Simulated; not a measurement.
Values are calculated unless marked as measured or tabulated.
Species: Te II. Configuration: [Kr] 4d10 5s2 5p3.

Level of theory: scalar-relativistic Kohn-Sham, SOGGA, spin-polarised, spherical densities, finite nucleus; open shells are filled with parallel spins first (spin-orbit coupling, left out, can overturn this in heavy ions); Fermi nuclear charge, rms radius 4.7423 fm (a radial shooting solver on a logarithmic mesh with Libxc functionals).

Energy parts (eV):
| part | energy |
|---|---|
| total | -184784.309 |
| kinetic | 193589.495 |
| electron-nucleus | -446650.580 |
| Hartree | 72957.573 |
| exchange-correlation | -4680.798 |

Orbitals (lengths in bohr, moments of r in powers of bohr; r(max) is where P^2 peaks):
| orbital | occ. | eigenvalue (eV) | <r> | <r^2> | r(max) | <r^4> |
|---|---|---|---|---|---|---|
| 1s up | 1 | -31619.55 | 0.02782 | 0.001049 | 0.01794 | 2.875e-06 |
| 1s down | 1 | -31619.46 | 0.02782 | 0.001049 | 0.01794 | 2.875e-06 |
| 2s up | 1 | -4856.540 | 0.1199 | 0.01695 | 0.1014 | 0.0004933 |
| 2s down | 1 | -4856.500 | 0.1199 | 0.01695 | 0.1014 | 0.0004933 |
| 2p up | 3 | -4361.549 | 0.1048 | 0.01340 | 0.08124 | 0.0003558 |
| 2p down | 3 | -4361.477 | 0.1048 | 0.01340 | 0.08124 | 0.0003558 |
| 3s up | 1 | -973.2794 | 0.3223 | 0.1187 | 0.2928 | 0.02146 |
| 3s down | 1 | -973.2014 | 0.3223 | 0.1187 | 0.2928 | 0.02146 |
| 3p up | 3 | -812.3495 | 0.3204 | 0.1191 | 0.2864 | 0.02258 |
| 3p down | 3 | -812.2615 | 0.3204 | 0.1191 | 0.2864 | 0.02258 |
| 3d up | 5 | -568.7510 | 0.2969 | 0.1044 | 0.2378 | 0.01997 |
| 3d down | 5 | -568.6687 | 0.2969 | 0.1044 | 0.2378 | 0.01997 |
| 4s up | 1 | -172.9976 | 0.7648 | 0.6613 | 0.7009 | 0.6471 |
| 4s down | 1 | -172.8202 | 0.7647 | 0.6609 | 0.7011 | 0.6452 |
| 4p up | 3 | -123.1047 | 0.8215 | 0.7701 | 0.7379 | 0.9107 |
| 4p down | 3 | -122.9122 | 0.8208 | 0.7681 | 0.7381 | 0.9031 |
| 4d up | 5 | -50.5011 | 0.9743 | 1.117 | 0.8113 | 2.199 |
| 4d down | 5 | -50.1417 | 0.9674 | 1.098 | 0.8109 | 2.097 |
| 5s up | 1 | -24.2160 | 2.035 | 4.670 | 1.788 | 32.93 |
| 5s down | 1 | -21.9454 | 2.018 | 4.611 | 1.759 | 32.66 |
| 5p up | 3 | -14.4805 | 2.458 | 6.863 | 2.111 | 74.00 |
| 5p down | 0 | -12.0606 | 2.492 | 7.115 | 2.089 | 82.29 |

The highest occupied level is 5p up at -14.480 eV. Spin moment in Bohr magnetons: 3. The density falls to 0.001 e/bohr^3 at r = 4.21 bohr. Summed over all electrons, <r^2> = 49.00 bohr^2, which gives a Langevin (diamagnetic) susceptibility term of -38.8 x 10^-6 cm^3/mol. For comparison, the ionisation energy in NIST's Atomic Spectra Database is 18.6 eV (measured). In exact Kohn-Sham theory the highest level is minus the ionisation energy, but local and semilocal functionals leave it too shallow, through self-interaction and a potential that decays too fast; potentials with the right tail come closer. The electron density at the nucleus is 2.346e+05 e/bohr^3 (large components only).

Timing: the run behind this took 0.28 s of wall time on one thread (processor not recorded).
